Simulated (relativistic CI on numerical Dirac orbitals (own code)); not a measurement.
Level scheme of Pu LXIX

Method of calculation: Dirac-Coulomb-Breit CI, KLI orbitals optimised for each configuration, QED by a radiative potential, unscaled Slater integrals (own radial code, finite nucleus).

CI space (outside the closed core [Ne]): 3s²3p⁶3d⁸, 3s²3p⁵3d⁹, 3s²3p⁴3d¹⁰, 3s3p⁶3d⁹, 3p⁶3d¹⁰, 3s3p⁵3d¹⁰, 3s²3p⁶3d⁷4s, 3s²3p⁶3d⁷4p, 3s²3p⁴3d⁹4s, 3s²3p⁶3d⁷4d, 3s²3p⁵3d⁸4s, 3s²3p⁴3d⁹4p, 3s²3p⁶3d⁷4f, 3s²3p⁴3d⁹4d, 3s²3p⁵3d⁸4p, 3s3p⁵3d⁹4s. Levels of other configurations are missing.

The lowest level is 3s²3p⁶3d⁸ ³F4, with 83 % of that term; Hund's rules for 3s²3p⁶3d⁸ give ³F with J = 4, in agreement.

```
No.  Configuration  Term  J  E (10³ cm⁻¹)    %  Next component (%)
  1      3s²3p⁶3d⁸    ³F  4           0.0   83               17 ¹G
  2      3s²3p⁶3d⁸    ¹D  2         102.3   48               43 ³P
  3      3s²3p⁶3d⁸    ¹S  0         335.0   55               45 ³P
  4      3s²3p⁶3d⁸    ³F  3        1684.6  100                    
  5      3s²3p⁶3d⁸    ³P  2        1792.3   51               28 ³F
  6      3s²3p⁶3d⁸    ¹G  4        1839.5   83               17 ³F
  7      3s²3p⁶3d⁸    ³P  1        1856.1  100                    
  8      3s²3p⁶3d⁸    ³F  2        3447.9   64               30 ¹D
  9      3s²3p⁶3d⁸    ³P  0        3720.5   55               45 ¹S
 10      3s²3p⁵3d⁹   ³F°  4        5742.6  100                    
 11      3s²3p⁵3d⁹   ¹D°  2        5854.3   50              40 ³P°
 12      3s²3p⁵3d⁹   ³D°  3        6031.6   75              21 ¹F°
 13      3s²3p⁵3d⁹   ¹P°  1        6154.9   57              34 ³P°
 14      3s²3p⁵3d⁹   ³D°  2        7592.7   54              18 ³F°
 15      3s²3p⁵3d⁹   ³P°  0        7684.1  100                    
 16      3s²3p⁵3d⁹   ³P°  1        7694.5   50              42 ³D°
 17      3s²3p⁵3d⁹   ³F°  3        7694.8   55              42 ¹F°
 18     3s²3p⁴3d¹⁰    ³P  2       11852.5   67               33 ¹D
 19     3s²3p⁴3d¹⁰    ¹S  0       12087.9   65               34 ³P
 20      3s²3p⁵3d⁹   ³P°  2       14410.5   48              36 ³D°
 21      3s²3p⁵3d⁹   ³F°  3       14478.7   41              37 ¹F°
 22      3s²3p⁵3d⁹   ³F°  2       15921.9   74              20 ¹D°
 23      3s²3p⁵3d⁹   ³D°  1       16292.7   49              35 ¹P°
 24       3s3p⁶3d⁹    ³D  3       17211.0  100                    
 25       3s3p⁶3d⁹    ¹D  2       17341.4   53               46 ³D
 26       3s3p⁶3d⁹    ³D  1       18932.6  100                    
 27       3s3p⁶3d⁹    ³D  2       18991.8   54               43 ¹D
 28     3s²3p⁴3d¹⁰    ³P  1       20291.0  100                    
 29     3s²3p⁴3d¹⁰    ¹D  2       20449.8   66               31 ³P
 30      3s3p⁵3d¹⁰   ³P°  2       22969.9  100                    
 31      3s3p⁵3d¹⁰   ¹P°  1       23370.0   63              37 ³P°
 32      3d⁷(4F)4s    ⁵F  5       23779.2   53               39 ³G
 33      3d⁷(4F)4s    ³F  4       23819.8   43               22 ¹G
 34      3d⁷(2P)4s    ³P  2       23942.5   51               18 ³D
 35      3d⁷(2P)4s    ¹P  1       23958.4   32               31 ³P
 36      3d⁷(2D)4s    ³D  3       24026.0   53               22 ⁵P
 37      3d⁷(2D)4s    ¹D  2       24050.4   31               22 ³D
 38      3d⁷(2G)4p   ³F°  4       24956.8   34              28 ⁵D°
 39      3d⁷(4F)4p   ³G°  5       24975.3   37              17 ³H°
 40      3d⁷(2P)4p   ³P°  1       25113.2   30              22 ³D°
 41      3d⁷(2P)4p   ³D°  2       25120.6   29              23 ³F°
 42      3d⁷(2D)4p   ³P°  2       25198.9   28              27 ³D°
 43      3d⁷(2D)4p   ³F°  3       25210.0   27              23 ³D°
 44      3d⁷(4F)4s    ⁵F  4       25481.4   72               10 ³F
 45      3d⁷(4F)4s    ³F  3       25507.9   46               34 ⁵F
 46      3d⁷(4F)4s    ⁵F  5       25544.6   40               26 ³H
 47      3d⁷(4F)4s    ³F  4       25572.0   39               37 ³H
 48      3d⁷(4P)4s    ⁵P  2       25608.1   33               22 ³D
 49      3d⁷(2D)4s    ³D  1       25608.4   27               26 ³P
 50      3d⁷(4P)4s    ⁵P  3       25621.3   54               23 ³D
 51      3d⁷(2H)4s    ³H  6       25634.8  100                    
 52      3d⁷(2P)4s    ³P  1       25646.5   48               24 ⁵P
 53      3d⁷(2H)4s    ¹H  5       25658.6   59               40 ³H
 54      3d⁷(4P)4s    ³P  2       25662.0   46               17 ¹D
 55      3d⁷(2P)4s    ³P  0       25663.3  100                    
 56      3d⁷(2F)4s    ³F  4       25736.6   63               18 ³G
 57      3d⁷(2F)4s    ³F  3       25744.8   46               31 ³G
 58      3d⁷(2F)4s    ¹F  3       25781.6   40               30 ³D
 59      3d⁷(2F)4s    ³F  2       25785.5   58               19 ¹D
 60      3d⁷(2D)4s    ³D  1       25989.1   89                5 ¹P
 61      3d⁷(2D)4s    ³D  2       26000.1   53               36 ¹D
 62      3d⁷(4F)4p   ⁵F°  3       26664.2   30              25 ⁵D°
 63      3d⁷(4F)4p   ⁵G°  4       26667.5   36              24 ³G°
 64      3d⁷(2H)4p   ³I°  5       26729.0   28              25 ³G°
 65      3d⁷(4F)4p   ⁵D°  4       26741.4   24              24 ³F°
 66      3d⁷(2D)4p   ³F°  2       26780.9   30              20 ⁵G°
 67      3d⁷(2D)4p   ³D°  1       26781.3   38              28 ⁵D°
 68      3d⁷(4P)4p   ⁵P°  2       26790.8   21              19 ³D°
 69      3d⁷(2P)4p   ³P°  0       26801.4   43              41 ⁵D°
 70      3d⁷(2H)4p   ³I°  6       26814.1   40              33 ¹I°
```

Energies count from the lowest computed level; ° marks odd parity. Percentages are summed over parent terms; the parents shown are those of the largest component, closed shells are left out there.

The mean weight of the leading LS term, summed over parents, in these 70 levels is 56 %, and that of the leading jj configuration (from the same eigenvectors) 100 %, so the LS labels are nominal.

At this charge energies of transitions that change n are usually good to better than 1 %, and those within a shell (Δn = 0) to a few per cent.

LS names give the leading component of a level, which can be under half, so a name can repeat, a term be missing and a line seem to break the LS rules.

Run time: the run behind this needed 2.6 s (wall time) on one thread (processor not recorded).
